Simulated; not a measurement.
Input (HF/def2-TZVP):

Input:
```yaml
crystal:
  periodic: [false, false, false]
  atoms:
    - {symbol: Mg, position_ang: [-0.00000000, -0.00000000, -0.75643864]}
    - {symbol: O, position_ang: [0.00000000, 0.00000000, 1.13465797]}
basis:
  gaussian:
    orbitals: def2-TZVP
hamiltonian:
  xc: {name: HF}
magnetization: {spin_polarized: true, initial_magnetization: 2}
relax: {f_tol: 0.003, max_steps: 100}
```

Output:

```
Functional definition: HF
integrals: 0.01 GiB planned
526 factors; their error is unknown
mean field: 0.11 GiB planned
mean field evaluation 1: about -7467.0531 eV, gradient 1.6e1 eV
mean field evaluation 2: about -7468.0977 eV, gradient 9.1e0 eV
mean field evaluation 4: about -7468.5557 eV, gradient 9.2e-1 eV
mean field evaluation 8: about -7468.5869 eV, gradient 5.6e-2 eV
mean field evaluation 16: about -7468.7159 eV, gradient 3.0e-5 eV
mean field evaluation 32: about -7468.1520 eV, gradient 7.1e0 eV
mean field evaluation 64: about -7467.8970 eV, gradient 3.1e-1 eV
mean field -7468.71588080 eV, -274.4702461418 hartree, gradient 3.0e-5 eV, S^2 2.009848; 4 other end points of the search recorded, 0 dependent functions left out
the calculation of the forces begins
reference -7468.71588080 eV, -274.4702461418 hartree; 11, 9 occupied and 52, 54 virtual orbitals, 526 factors
relax step   1: F+E_penalty+E_count = -7468.71588080 eV  Δ(F+E_penalty+E_count) = +0.000e0 eV  max|allowed force component| = 4.662e-1 eV/Å  Δτ_max = 0.0000 Å  (175 SCF iters, accepted)
these checks for a lower state are left out or cut short: starts, cluster_reference, orbital_swaps, neighbouring_geometries, increment
integrals: 0.01 GiB planned
526 factors; their error is unknown
mean field: 0.11 GiB planned
mean field evaluation 96: about -7468.7212 eV, gradient 5.4e-5 eV
mean field -7468.72124754 eV, -274.4704433659 hartree, gradient 1.6e-5 eV, S^2 2.009521; 0 other end points of the search recorded, 0 dependent functions left out
the calculation of the forces begins
reference -7468.72124754 eV, -274.4704433659 hartree; 11, 9 occupied and 52, 54 virtual orbitals, 526 factors
relax step   2: F+E_penalty+E_count = -7468.72124754 eV  Δ(F+E_penalty+E_count) = -5.367e-3 eV  max|allowed force component| = 2.492e-1 eV/Å  Δτ_max = 0.0075 Å  (51 SCF iters, accepted)
these checks for a lower state are left out or cut short: starts, cluster_reference, orbital_swaps, neighbouring_geometries, increment
integrals: 0.01 GiB planned
526 factors; their error is unknown
mean field: 0.11 GiB planned
mean field -7468.72325166 eV, -274.4705170160 hartree, gradient 1.6e-5 eV, S^2 2.009180; 0 other end points of the search recorded, 0 dependent functions left out
the calculation of the forces begins
reference -7468.72325166 eV, -274.4705170160 hartree; 11, 9 occupied and 52, 54 virtual orbitals, 526 factors
relax step   3: F+E_penalty+E_count = -7468.72325166 eV  Δ(F+E_penalty+E_count) = -2.004e-3 eV  max|allowed force component| = 1.240e-2 eV/Å  Δτ_max = 0.0083 Å  (48 SCF iters, accepted)
these checks for a lower state are left out or cut short: starts, cluster_reference, orbital_swaps, neighbouring_geometries, increment
integrals: 0.01 GiB planned
526 factors; their error is unknown
mean field: 0.11 GiB planned
mean field -7468.72325271 eV, -274.4705170546 hartree, gradient 1.6e-5 eV, S^2 2.009209; 0 other end points of the search recorded, 0 dependent functions left out
the calculation of the forces begins
reference -7468.72325271 eV, -274.4705170546 hartree; 11, 9 occupied and 52, 54 virtual orbitals, 526 factors
relax step   4: F+E_penalty+E_count = -7468.72325271 eV  Δ(F+E_penalty+E_count) = -1.049e-6 eV  max|allowed force component| = 1.082e-2 eV/Å  Δτ_max = 0.0007 Å  (53 SCF iters, accepted)
these checks for a lower state are left out or cut short: starts, cluster_reference, orbital_swaps, neighbouring_geometries, increment
integrals: 0.01 GiB planned
526 factors; their error is unknown
mean field: 0.11 GiB planned
mean field evaluation 128: about -7468.7233 eV, gradient 1.6e-5 eV
mean field -7468.72325637 eV, -274.4705171890 hartree, gradient 1.6e-5 eV, S^2 2.009195; 0 other end points of the search recorded, 0 dependent functions left out
the calculation of the forces begins
reference -7468.72325637 eV, -274.4705171890 hartree; 11, 9 occupied and 52, 54 virtual orbitals, 526 factors
relax step   5: F+E_penalty+E_count = -7468.72325637 eV  Δ(F+E_penalty+E_count) = -3.658e-6 eV  max|allowed force component| = 8.372e-6 eV/Å  Δτ_max = 0.0003 Å  (48 SCF iters, accepted)
integrals: 0.01 GiB planned
526 factors; their error is unknown
mean field: 0.11 GiB planned
mean field evaluation 160: about -7468.6664 eV, gradient 9.9e-1 eV
mean field evaluation 192: about -7465.3675 eV, gradient 9.4e-1 eV
mean field evaluation 224: about -7468.5887 eV, gradient 4.4e-1 eV
mean field -7468.72325637 eV, -274.4705171890 hartree, gradient 1.6e-5 eV, S^2 2.009195; 5 other end points of the search recorded, 0 dependent functions left out
the calculation of the forces begins
reference -7468.72325637 eV, -274.4705171890 hartree; 11, 9 occupied and 52, 54 virtual orbitals, 526 factors
Total energy: -7468.72325637 eV, -274.4705171890 hartree
Atom 0 at    -0.000000     0.000000    -0.741009 Å, force    -0.000000    -0.000000    -0.000008 eV/Å
Atom 1 at     0.000000    -0.000000     1.119228 Å, force     0.000000     0.000000     0.000008 eV/Å
Dipole moment:    -0.000000     0.000000    -0.674247 e Å
```

This is an excited triplet: at this geometry the singlet lies 0.07 eV lower at CCSD(T)/CBS(def2-TZVPPD,def2-QZVPPD).
